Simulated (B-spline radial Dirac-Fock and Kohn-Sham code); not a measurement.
**Ac⁸⁶⁺: scattering cross sections and density moments**

System: Ac⁸⁶⁺, configuration 1s2 2s1.

Method: Dirac-Fock densities. Computed with a radial finite-basis atomic code.

- Sum of ⟨r⟩: 0.08558 bohr
- Sum of ⟨r²⟩: 0.004477 bohr²
- Sum of ⟨1/r⟩: 262.35 per bohr
- Langevin diamagnetic susceptibility: -0.00355 × 10⁻⁶ cm³/mol
- Lamb shielding (α²/3)Σ⟨1/r⟩: 4657 ppm

Coherent scattering is the Thomson cross section weighted by f₀², without anomalous dispersion; incoherent scattering is Klein-Nishina weighted by S. The Lamb formula is the non-relativistic shielding expression. Electron correlation is left out. A dash stands where the photon energy is too low for the impulse approximation behind that column.

```csv
hν (keV),coherent (b),incoherent (b),incoherent per electron (b)
2,5.986,–,–
8.0478,5.960,–,–
17.4793,5.860,–,–
30,5.630,–,–
50,5.108,–,–
100,3.722,–,–
500,0.7158,0.6485,0.216
1000,0.2261,0.5569,0.186
```

Incoherent scattering overtakes coherent scattering between 500 and 1000 keV.
